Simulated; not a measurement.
The numbers below are computed, except where a source is named.
Removal energies from the flerovium ion Fl5+, [Rn] 5f14 6d9, by Delta-SCF beside the eigenvalue of the level emptied. Code: a radial shooting solver on a logarithmic mesh with Libxc functionals. Model: scalar-relativistic Kohn-Sham, BLYP, spin-polarised, spherical densities, finite nucleus; Fermi nuclear charge, rms radius of each element as measured or else 0.836 A^(1/3) + 0.57 fm. Open shells are filled with parallel spins first.

| removed from | final configuration | Delta-SCF (eV) | -eigenvalue (eV) |
|---|---|---|---|
| 6d | [Rn] 5f14 6d8 | 76.790 | 69.668 |
| 6p | [Hg] 5f14 6p5 6d9 | 140.76 | 132.31 |
| 5f | [Rn] 5f13 6d9 | 166.17 | 154.23 |
| 6s | [Xe] 4f14 5d10 5f14 6s1 6p6 6d9 | 227.59 | 217.95 |

Run times: 5 timed runs behind this needed 0.28 to 0.31 s of wall time each (median 0.28 s), on one thread (processor not recorded).
